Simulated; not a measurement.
Reaction: AgF (SMILES [F][Ag]) → AgF+ (parent SMILES [F][Ag], doublet) + e-
Each species at its own B3LYP-D3(BJ)/def2-TZVP minimum.

Property: adiabatic ionisation energy (electronic), in eV. Radicals and triplets start from unrestricted determinants; spin-orbit coupling is neglected. Cores are frozen in correlated methods (noble-gas shells, and filled d and f shells in the p block). Past Kr the def2 sets carry scalar-relativistic core potentials. CBS(X,Y): correlation extrapolated as X^-3, Hartree-Fock from the larger set. A bracket is a step between two methods taken in the basis named. The T1 diagnostic reaches 0.024 for AgF and 0.039 for AgF+ in the coupled-cluster runs used here. The determinant of AgF+ (parent SMILES [F][Ag], doublet) is a saddle point of the SCF energy; a lower one exists. The coupled-cluster values start from the saddle, so they may belong to a state of AgF+ above its lowest, and the differences from them carry that doubt. The spin of AgF+ (parent SMILES [F][Ag], doublet) was assumed.

CCSD(T)/CBS(def2-TZVPP,def2-QZVPP) + [CCSDT(Q) - CCSD(T)]/def2-TZVPP gives 11.04 eV.

Problem. How far off this value is PBE/def2-TZVPD, in which direction, and how far these levels: r2SCAN/def2-TZVPD, B3LYP/def2-TZVPD, wB97M-V/def2-TZVPD, CCSD(T)/CBS(def2-TZVPP,def2-QZVPP)?

Solution. PBE gives 10.76 eV, 0.28 eV below it. Differences of the others: r2SCAN/def2-TZVPD -0.43; B3LYP/def2-TZVPD -0.20; wB97M-V/def2-TZVPD -0.34; CCSD(T)/CBS(def2-TZVPP,def2-QZVPP) 0.02 eV.
